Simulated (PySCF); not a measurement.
# `C(C1=CCC1=C)#CC`, C8H8

Cartesian coordinates in Å; atom numbers follow the order of the lines, from 1:
```xyz
16

C     0.094    2.444    0.080
C    -0.694    1.421   -0.192
C    -2.089    1.256   -0.782
C    -1.846   -0.220   -0.583
C    -0.612   -0.044   -0.061
C     0.393   -0.884    0.431
C     1.280   -1.576    0.862
C     2.332   -2.421    1.376
H     1.071    2.298    0.509
H    -0.209    3.459   -0.117
H    -2.895    1.688   -0.187
H    -2.197    1.584   -1.817
H    -2.455   -1.080   -0.793
H     2.442   -2.268    2.450
H     3.277   -2.177    0.889
H     2.099   -3.470    1.191
```

Computed with quadratic response CAM-B3LYP/def2-SVPD first hyperpolarisability, Taylor convention, gas phase in PySCF 2.14.0. Geometry: GFN2-xTB.

Give the tensor of the second harmonic β(−2ω;ω,ω) at 1907 nm in the axes of these coordinates.

In au, Taylor convention; rows are the first index (the induced dipole):
|  | xx | yy | zz | xy | xz | yz |
| --- | --- | --- | --- | --- | --- | --- |
| x | +96.2 | +33.9 | +18.3 | +3.8 | +40.5 | +12.1 |
| y | +3.1 | -56.0 | -22.5 | +33.9 | +11.9 | +16.4 |
| z | +40.7 | +16.4 | +12.0 | +12.1 | +18.2 | -22.3 |

Norm of βᵢ = ⅓ Σⱼ (βᵢⱼⱼ + βⱼᵢⱼ + βⱼⱼᵢ): 179.9 au, hyper-Rayleigh value 69.7 au.

The PySCF run behind this (16 atoms in its input) took 54 s of wall time on one thread of Arm Neoverse V1, with a peak memory of 0.93 GiB. The host was shared with other jobs.
